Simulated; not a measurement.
Reactions of `N[SiH2]C[SiH2]Cl`.

Program: an electronic-structure code. Geometries: PBE0-D4/def2-TZVP. ΔE: electronic, gas phase. CCSD(T)/CBS is the MP2 limit (def2-TZVPP, def2-QZVPP) plus CCSD(T) − MP2 in def2-TZVPP, frozen cores. Each species was taken in one conformer, which may not be the lowest.

Order these by ΔE at CCSD(T)/CBS, lowest first. (An estimate is asked.)
A. `N[SiH2]C[SiH2]Cl` + `NCF` → `NC(F)[SiH2]Cl` + `C[SiH2]N`
B. `N[SiH2]C[SiH2]Cl` + `F[Si](F)(S)Cl` → `F[Si](F)(Cl)S[SiH2]Cl` + `C[SiH2]N`
C. `N[SiH2]C[SiH2]Cl` + `C=CNC` → `C=CN(C)[SiH2]Cl` + `C[SiH2]N`

C (-14.8 kcal/mol), B (-12.1 kcal/mol), A (+8.9 kcal/mol).

Largest T1 diagnostic: 0.011, for `C=CNC`.

Wall times of runs on species here: PBE0-D4/def2-TZVP vibrational analysis (5 runs), 32 s to 2.2 min each. They ran on 2 threads of Arm Neoverse V2 (where recorded), plus one NVIDIA H100 GPU for one of the runs. Some shared hosts and GPUs; development build.
